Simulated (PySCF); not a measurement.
# Working with the constants of SnAt

UHF-CCSD(T) constants of SnAt, ²Π (doublet), unpaired electrons π ↑ (PySCF, scalar-relativistic core potentials, basis sets Sn cc-pVDZ-PP with ECP28, At cc-pVDZ-PP with ECP60; masses 119.9022 and 209.9871 u):

| Property | Result |
| --- | --- |
| ωe | 166.5 cm⁻¹ |
| ωexe | 0.286 cm⁻¹ |
| Be | 0.027161 cm⁻¹ |
| αe | 6.38e-05 cm⁻¹ |
| D (centrifugal) | 2.89e-09 cm⁻¹ |
| De to Sn + At | 2.39 eV |

(1) Give the vibrational terms G(v) and spacings up to v = 6.

(2) How well does the Morse estimate ωe²/(4ωexe) reproduce De, and what is D0?

Correlated steps freeze 8 core orbitals. Correlated levels converge slowly with the basis: in double zeta they bind strong bonds too weakly, by up to about 1 eV, and carry superposition errors of some tenths. These are scalar-relativistic numbers at best; spin–orbit coupling would shift them, the dissociation energy most. The state is the lowest determinant that a PBE0 search found; another state may lie lower at other levels.

## Answers

(1) G(v) = ωe(v+½) − ωexe(v+½)².

```json
{"v": "0", "G(v) (cm⁻¹)": "83.2", "G(v) − G(v−1)": "", "Bv (cm⁻¹)": "0.02713"}
{"v": "1", "G(v) (cm⁻¹)": "249.1", "G(v) − G(v−1)": "165.9", "Bv (cm⁻¹)": "0.02707"}
{"v": "2", "G(v) (cm⁻¹)": "414.5", "G(v) − G(v−1)": "165.4", "Bv (cm⁻¹)": "0.02700"}
{"v": "3", "G(v) (cm⁻¹)": "579.2", "G(v) − G(v−1)": "164.8", "Bv (cm⁻¹)": "0.02694"}
{"v": "4", "G(v) (cm⁻¹)": "743.5", "G(v) − G(v−1)": "164.2", "Bv (cm⁻¹)": "0.02687"}
{"v": "5", "G(v) (cm⁻¹)": "907.1", "G(v) − G(v−1)": "163.6", "Bv (cm⁻¹)": "0.02681"}
{"v": "6", "G(v) (cm⁻¹)": "1070.2", "G(v) − G(v−1)": "163.1", "Bv (cm⁻¹)": "0.02675"}
```

(2) It gives 3.00 eV, 126 % of the computed De. D0 = De − G(0) = 2.39 − 0.01 = 2.38 eV.
